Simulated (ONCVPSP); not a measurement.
**Logarithmic derivatives: aluminium (Al), ONCV**

| Quantity | Value |
| --- | --- |
| Element | aluminium |
| Generator | ONCVPSP 4.0.1 |
| Type | optimised norm-conserving Vanderbilt (ONCV) |
| Functional | PBE |
| Relativity | non-relativistic |
| Frozen core | [Ne] |
| Valence charge | 3 |
| Reference configuration | 3s2 3p1 |
| Partial waves | 3s: rc 1.50 bohr, ncon 3, nbas 7, qcut 4.7 1/bohr, 2 projectors, debl 0.5 Ha; 3p: rc 2.90 bohr, ncon 4, nbas 7, qcut 3.1 1/bohr, 2 projectors, debl 1.6 Ha; d scattering state at 0.36 Ha: rc 2.85 bohr, ncon 4, nbas 7, qcut 3.1 1/bohr, 2 projectors, debl 2.1 Ha |
| Local potential | polynomial inside 1.05 bohr (lpopt 2, dvloc0 3 Ha) |
| Core correction | none |

The phase is arctan(r·R′/R) of the radial function R(r), unwrapped; energies in Ha, scanned from -2 to 5 Ha. A pole is an energy at which the radial function vanishes at the test radius. The pseudo phase is shifted by a multiple of π to meet the all-electron one at the reference energy, and phase errors are pseudo minus all-electron; the curves can meet again beyond the range given. Levels narrower than the energy grid can be missing from the lists of poles.

| channel | radius (bohr) | reference energy (Ha) | poles, all-electron | poles, pseudo | unbroken range about the reference energy with phases within 0.05 rad | phase error 1 Ha above the reference energy (rad) |
| --- | --- | --- | --- | --- | --- | --- |
| s | 1.53 | -0.28 | 4.26 | 4.32 | the whole range | -0.000 |
| p | 2.95 | -0.10 | 0.46, 3.01 | 0.46, 2.94 | below 3.7 | -0.001 |
| d | 2.89 | 0.36 | 0.91, 3.14 | 0.90, 3.11 | below 1.6 | -0.012 |

Note: ghosts flagged at negative energy: s at -101.6 eV; no localised positive-energy state flagged. A true bound ghost makes a file unfit for plane-wave use.

Phases in the p channel:

```csv
E (Ha),all-electron,pseudo
-1.98,1.349,1.349
-1.80,1.334,1.334
-1.62,1.315,1.315
-1.44,1.291,1.291
-1.26,1.260,1.260
-1.08,1.217,1.216
-0.90,1.153,1.153
-0.72,1.048,1.048
-0.54,0.843,0.843
-0.36,0.344,0.344
-0.18,-0.593,-0.593
0.00,-1.156,-1.156
0.18,-1.391,-1.391
0.36,-1.519,-1.519
0.54,-1.611,-1.611
0.72,-1.695,-1.695
0.90,-1.794,-1.795
1.08,-1.952,-1.953
1.26,-2.308,-2.309
1.44,-3.270,-3.271
1.62,-4.078,-4.078
1.80,-4.358,-4.359
1.98,-4.484,-4.485
2.16,-4.556,-4.558
2.34,-4.604,-4.607
2.52,-4.641,-4.644
2.70,-4.670,-4.675
2.88,-4.696,-4.703
3.06,-4.719,-4.729
3.24,-4.742,-4.758
3.42,-4.767,-4.791
3.60,-4.794,-4.834
3.78,-4.828,-4.903
3.96,-4.873,-5.043
4.14,-4.943,-5.523
4.32,-5.072,-7.027
4.50,-5.395,-7.518
4.68,-6.415,-7.658
4.86,-7.261,-7.725
```

Timing: the ONCVPSP run behind this took 4.7 s of wall time on one thread (processor not recorded).
